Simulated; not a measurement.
Reactions of CH7NSeSi, SMILES `N[SiH2]C[SeH]`.

Program: an electronic-structure code. Geometries: PBE0-D4/def2-TZVP. ΔE: electronic, gas phase. CCSD(T)/CBS adds triple-zeta CCSD(T) − MP2 to the extrapolated MP2 energy (def2 sets, frozen cores). This one scheme is used for every species. DFT in def2-TZVPP. For Br, Ge, Se outer-core shells are correlated without core-valence functions, which leaves a few kJ/mol of doubt a bond. Scalar relativity is left out up to krypton. One conformer a species, not always the lowest.

| reaction | CCSD(T)/CBS(def2) (kJ/mol) |
| --- | --- |
| `N[SiH2]C[SeH]` + `O[SiH3]` → `N[SiH2]O[SiH3]` + `C[SeH]` | -119 |
| `N[SiH2]C[SeH]` + H₂ → H₂Se + `C[SiH2]N` | -60 |
| `N[SiH2]C[SeH]` + `BO` → `BO[SiH2]N` + `C[SeH]` | -96 |
| `N[SiH2]C[SeH]` + `C[SiH3]` → `[SiH3]CC[SeH]` + `N[SiH3]` | 57 |
| `N[SiH2]C[SeH]` + `C=C[SiH3]` → `C=C([SiH3])[SeH]` + `C[SiH2]N` | ? |
| `N[SiH2]C[SeH]` + `[SiH3]S` → `N[SiH2]CS[SiH3]` + H₂Se | ? |
| `N[SiH2]C[SeH]` + `CBO` → `CB(O)[SeH]` + `C[SiH2]N` | ? |
| `N[SiH2]C[SeH]` + `[SH][AlH][Br]` → `S[SiH2]C[SeH]` + `[NH2][AlH][Br]` | 15 |
| `N[SiH2]C[SeH]` + `[CH3][GeH2][Cl]` → `[CH3][GeH]([Cl])[SeH]` + `C[SiH2]N` | -107 |
| `N[SiH2]C[SeH]` + `CF` → `N[SiH2]CCF` + H₂Se | -7 |

Task: Fill in the missing values. (Estimate.)

Result: Computed: `N[SiH2]C[SeH]` + `C=C[SiH3]` → `C=C([SiH3])[SeH]` + `C[SiH2]N`: -9.6 kJ/mol; `N[SiH2]C[SeH]` + `[SiH3]S` → `N[SiH2]CS[SiH3]` + H₂Se: +12.2 kJ/mol; `N[SiH2]C[SeH]` + `CBO` → `CB(O)[SeH]` + `C[SiH2]N`: -105.5 kJ/mol.

Largest T1 diagnostic: 0.014, for `BO`.

Wall-clock times of runs on species here (2 to 14 atoms): PBE0-D4/def2-TZVPP single point (25 runs), 0.05 to 6 s each on 2 to 4 threads, plus one NVIDIA H100 GPU for one of the runs; PBE0-D4/def2-TZVP vibrational analysis (19 runs), 0.15 s to 2.9 min each on 2 to 4 threads. They ran on various AMD EPYC and Arm Neoverse processors (where recorded). Some hosts and some GPUs were shared, so the times are rough. The program was a development build.
